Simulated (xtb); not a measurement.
CH4Al, charge +1, singlet, at a GFN2-xTB geometry (such geometries of metal compounds can be far from the true shape).

The xtb input:
```
$ xtb mol.xyz --gfn 0 --chrg 1 --alpb acetone --json

# file mol.xyz
6

Al    -0.40372811    -0.55969075    -0.27304843
C      0.65342966     0.90115300     0.44330368
H      0.44037702     1.04689505     1.51606011
H      0.41166303     1.83511119    -0.09217770
H      1.73122440     0.69743419     0.32373917
H     -1.25537700    -1.71037874    -0.85781407
```

Task: What total energy does GFN0-xTB with ALPB(acetone) (xtb) give?

Result: -3.9890 Eh

Task: Predict the partial charges in atom order from GFN0-xTB with ALPB(acetone).

Result: Al1 0.40, C2 -0.68, H3 0.37, H4 0.37, H5 0.37, H6 0.16

Task: Predict the HOMO-LUMO gap from GFN0-xTB with ALPB(acetone).

Result: 3.73 eV
